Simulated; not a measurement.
Reactions of `N=[C](O)[GeH2][OH]`.

Isolated molecules relaxed with PBE0-D4/def2-TZVP; ΔE leaves out vibrations. CCSD(T)/CBS adds triple-zeta CCSD(T) − MP2 to the extrapolated MP2 energy (def2 sets, frozen cores). This one scheme is used for every species. For Ge outer-core shells are correlated without core-valence functions, which leaves a few kJ/mol of doubt a bond. Scalar relativity is left out up to krypton. One conformer a species, not always the lowest.

(1) Order these by ΔE at CCSD(T)/CBS, lowest first. (Best estimate.)
A. `N=[C](O)[GeH2][OH]` + NH₃ → `N=C(N)O` + `[OH][GeH3]`
B. `N=[C](O)[GeH2][OH]` + `CO[SiH2][SiH3]` → `C[O][GeH2][OH]` + `N=C(O)[SiH2][SiH3]`
C. `N=[C](O)[GeH2][OH]` + CH₃SH → `C[S][GeH2][OH]` + `N=CO`
D. `N=[C](O)[GeH2][OH]` + `N[SiH3]` → `[OH][GeH2][NH][SiH3]` + `N=CO`

Largest T1 diagnostic: 0.015, for `N=C(O)[SiH2][SiH3]`.

Results:

(1) C (-17.2 kcal/mol), D (-12.4 kcal/mol), A (+1.8 kcal/mol), B (+7.9 kcal/mol).

Wall times of runs on species here: PBE0-D4/def2-TZVP relaxation (12 runs), 2.2 s to 5.6 min each. They ran on 2 to 4 threads of various AMD EPYC, Arm Neoverse and Intel Xeon processors (where recorded). Some shared hosts; development build.
